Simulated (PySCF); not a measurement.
C₂H₇N₂, SMILES [NH]CCN (connectivity only; charge and spin as stated), charge -1, multiplicity 1. Atoms are numbered in the order given.

```xyz
11

N      1.8970    -0.2903    -0.5189
C      0.7414    -0.2000     0.2808
C     -0.6302     0.0804    -0.4198
N     -1.7388     0.1448     0.5627
H      2.0725     0.6432    -0.9311
H      0.7341     0.6063     1.1275
H      0.5931    -1.1605     0.8444
H     -0.8210    -0.7335    -1.1509
H     -0.5070     1.0250    -1.0037
H     -1.3523     0.5999     1.4063
H     -2.4938     0.7560     0.2360
```
Charge -1, spin multiplicity 1.

Coordinates come from a PBE-D3(BJ)/def2-SVPD optimisation. The spin state was assumed, not searched. The isomer is the one that the SMILES or the coordinates give; other isomers of the formula were not compared. Other conformers were not sampled.

Computed with CAM-B3LYP/def2-SVPD in PySCF.

Mulliken values depend strongly on the basis, most of all with diffuse functions as here. ESP charges are fitted to the potential on shells at 1.4 to 2.0 van der Waals radii. Atomic charges (e):

```csv
atom,IAO,Mulliken,meta-Löwdin,ESP fit
N1,-0.97,-0.41,-0.83,[?]
C2,-0.06,0.07,-0.05,0.56
C3,-0.16,0.18,-0.10,[?]
N4,-0.61,-0.27,-0.50,-1.01
H5,0.15,-0.15,0.07,[?]
H6,-0.03,-0.14,-0.05,-0.19
H7,0.07,-0.12,0.04,-0.05
H8,0.10,-0.10,0.06,[?]
H9,0.07,-0.11,0.04,[?]
H10,0.22,0.08,0.17,0.26
H11,0.22,-0.04,0.16,0.33
```

Q: Fill in the missing entries. (An estimate is asked for; the answer gives what the named calculation found.)

A: 
- N1, ESP fit: -1.32
- C3, ESP fit: 0.32
- H5, ESP fit: 0.25
- H8, ESP fit: -0.05
- H9, ESP fit: -0.10
